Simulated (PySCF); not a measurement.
C₂H₅O₂, SMILES OC(=[OH+])C, charge +1. Atoms are numbered in the order given.

```xyz
9

C     -1.4090     0.1513     0.0891
C      0.0545    -0.0211    -0.0105
O      0.5501    -0.4054    -1.1211
O      0.8815     0.2196     0.9425
H     -1.6428     1.2005    -0.1755
H     -1.9150    -0.4996    -0.6364
H     -1.7697    -0.0399     1.1099
H      1.5304    -0.4657    -1.1210
H      0.4718     0.5098     1.7807
```
Charge +1, spin multiplicity 1.

The structure is a stationary point at B3LYP-D3(BJ)/def2-SVP. The isomer is the one that the SMILES or the coordinates give; other isomers of the formula were not compared. One conformer was computed; it need not be the lowest.

Two levels are set side by side: PBE/pcSseg-1 (PySCF) and PBE0/pcSseg-1 (PySCF). GIAO shifts against H2O (¹⁷O), TMS (¹H), TMS (¹³C) at the same level; non-relativistic, no solvent, atoms listed together averaged. Differences are taken from unrounded values.

```
quantity             PBE0    PBE  PBE minus PBE0
------------------  -----  -----  --------------
δ(¹³C) of C1 (ppm)   24.7   24.7             0.0
δ(¹³C) of C2 (ppm)  204.4  199.1            -5.3
```

Rough cost on one machine, each run with all the roots and properties that it gave: PBE0 against PBE within a factor of 2.
